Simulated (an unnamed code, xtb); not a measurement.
## Relative energy of two isomers of C4H4BBrS

Structure X is `Bc1cc(Br)cs1`, a singlet and structure Y is `Bc1ccc(Br)s1`, a singlet. Both are isolated molecules in the gas phase, relaxed with B3LYP/def2-SVP; the shapes shown needn't be the lowest conformers.

X (Å):

```xyz
11

C    -1.1109    0.3521    0.5365
C     0.0059    1.1502    0.2988
C     0.7634    0.7329   -0.8206
C     0.2390   -0.3819   -1.4485
B    -2.1588    0.4788    1.6347
Br    2.3380    1.6086   -1.4052
S    -1.1861   -0.9209   -0.6660
H    -2.0606    1.3736    2.4379
H    -3.0770   -0.2998    1.7076
H     0.2622    2.0093    0.9198
H     0.6380   -0.8895   -2.3258
```

Y (Å):

```json
{"atom": "C", "x (Å)": "-0.9561", "y (Å)": "0.7767", "z (Å)": "0.6192"}
{"atom": "C", "x (Å)": "-0.8251", "y (Å)": "-0.3621", "z (Å)": "-0.1761"}
{"atom": "C", "x (Å)": "0.3044", "y (Å)": "-0.3649", "z (Å)": "-1.0238"}
{"atom": "C", "x (Å)": "1.0507", "y (Å)": "0.7921", "z (Å)": "-0.8744"}
{"atom": "B", "x (Å)": "-2.0360", "y (Å)": "1.1138", "z (Å)": "1.6346"}
{"atom": "Br", "x (Å)": "2.6301", "y (Å)": "1.2102", "z (Å)": "-1.8014"}
{"atom": "S", "x (Å)": "0.3784", "y (Å)": "1.8692", "z (Å)": "0.2883"}
{"atom": "H", "x (Å)": "-2.0137", "y (Å)": "2.1497", "z (Å)": "2.2522"}
{"atom": "H", "x (Å)": "-2.9281", "y (Å)": "0.3217", "z (Å)": "1.8179"}
{"atom": "H", "x (Å)": "-1.5498", "y (Å)": "-1.1778", "z (Å)": "-0.1328"}
{"atom": "H", "x (Å)": "0.5718", "y (Å)": "-1.1651", "z (Å)": "-1.7139"}
```

Problem. Estimate E(Y) − E(X) at the level CCSD(T)/def2-SVP + ΔMP2/def2-TZVPP.

Solution. Too close to call at this level: CCSD(T)/def2-SVP + ΔMP2/def2-TZVPP gives E(Y) − E(X) = +6.11 kJ/mol.

How the difference moves with the method:

```tsv
level	geometry	E(Y) − E(X) (kJ/mol)	departure from the last row (kJ/mol)	job, with rough time for the two
GFN2-xTB	GFN2-xTB	+9.44	+3.33	optimisation
HF/STO-3G	GFN2-xTB	−0.63	−6.74	single point, 2.3 s
r2SCAN-D4/def2-SVP	GFN2-xTB	+3.03	−3.08	single point, 14 s
B3LYP/def2-SVP	B3LYP/def2-SVP	+3.80	−2.30	optimisation, 1.9 min
HF/def2-SVP	B3LYP/def2-SVP	+8.06	+1.95	part of the CCSD(T) run
MP2/def2-SVP	B3LYP/def2-SVP	+4.15	−1.96	part of the CCSD(T) run
CCSD(T)/def2-SVP	B3LYP/def2-SVP	+5.44	−0.67	single point
CCSD(T)/def2-SVP + ΔMP2/def2-TZVPP	B3LYP/def2-SVP	+6.11		single point, 4.6 min
```

As drawn, both hold the same kinds of bond in the same numbers.

HF/STO-3G finds them nearly level. The largest departure from CCSD(T)/def2-SVP + ΔMP2/def2-TZVPP is that of HF/STO-3G, 6.74 kJ/mol. The last row adds to CCSD(T) the change of the MP2 difference between the two basis sets, here +0.67 kJ/mol.

With thermal terms from frequencies at re-optimised GFN2-xTB minima (ideal gas, soft modes damped towards free rotors, one conformer each, 298.15 K, 1 atm): the zero-point term adds +0.25 kJ/mol; ΔH is +6.38 and ΔG +6.39 kJ/mol.

The correlated steps freeze 19 core orbitals; the filled d shell of Br is correlated, in a basis made for valence electrons. Run with the unnamed code, xtb 6.7.1; the last row on 2 threads of AMD EPYC (Zen 3) on a shared host.
